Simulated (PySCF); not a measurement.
This PySCF input asks for the NMR shieldings of SMILES ClC(Cl)(Cl)[Si@@](Cl)(Br)CBr, C$_{2}$H$_{2}$Br$_{2}$Cl$_{4}$Si; the geometry comes from GFN2-xTB.

```python
import basis_set_exchange as bse
import numpy as np
from pyscf import gto, dft
from pyscf.prop import nmr

atoms = """
Cl    0.494721    3.001293    0.607935
C    -0.427178    1.534136    0.211416
Cl   -1.652788    1.260957    1.473160
Cl   -1.263861    1.786815   -1.341954
Si    0.751830   -0.000113    0.045174
Cl    2.066548    0.380553   -1.399985
Br    1.686744   -0.279832    2.014028
C    -0.371161   -1.498551   -0.307727
Br    0.722709   -3.073749   -0.690179
H    -1.003688   -1.344958   -1.178833
H    -0.998451   -1.763880    0.541003
"""
names = dict.fromkeys(["Cl", "C", "Si", "Br", "H"], "pcSseg-1")
basis = {el: gto.basis.parse(bse.get_basis(n, elements=[el], fmt="nwchem")) for el, n in names.items()}
mol = gto.M(atom=atoms, basis=basis, charge=0, verbose=0)
mf = dft.RKS(mol, xc="PBE0")
mf.grids.level = 2
mf.grids.alignment = dft.numint.BLKSIZE   # the property module wants whole blocks of grid points
mf.conv_tol = 1e-9
mf.kernel()

calc = nmr.RKS(mf)   # GIAO
C = mf.mo_coeff
Co = C[:, mf.mo_occ > 0]
resp = mf.gen_response(singlet=True, hermi=2)
def vind(x):   # induced exchange potential for any number of trial vectors
    d = np.einsum("pi,xij,qj->xpq", C, 2 * x.reshape(-1, C.shape[1], Co.shape[1]), Co, optimize=True)
    return np.einsum("xpq,pi,qj->xij", resp(d - d.transpose(0, 2, 1)), C, Co, optimize=True).ravel()
mo1, _ = nmr.rhf.solve_mo1(calc, with_cphf=vind)
sigma = calc.kernel(mo1)
for i, s in enumerate(sigma):   # ppm
    print("%2d %-2s %9.2f" % (i, mol.atom_pure_symbol(i), np.trace(s) / 3))
```

Question: What are the results?

Answer: 
```
 0 Cl    516.78
 1 C      70.58
 2 Cl    517.42
 3 Cl    525.00
 4 Si    327.32
 5 Cl    900.07
 6 Br   2523.98
 7 C     157.02
 8 Br   2442.74
 9 H      28.51
10 H      28.49
```

These numbers come from an equivalent density-fitted implementation of the same equations, which agrees with the script to about 0.01 ppm for H and up to a few tenths of a ppm for heavy atoms, so last digits may differ.

Relativistic effects, spin–orbit coupling among them, are left out; they matter for Br and for the light atoms bonded to it.

Size and cost of the density-fitted run: 246 basis functions, 67 s wall time on 1 thread of an Arm Neoverse V2, shared host; peak memory 1.2 GiB.
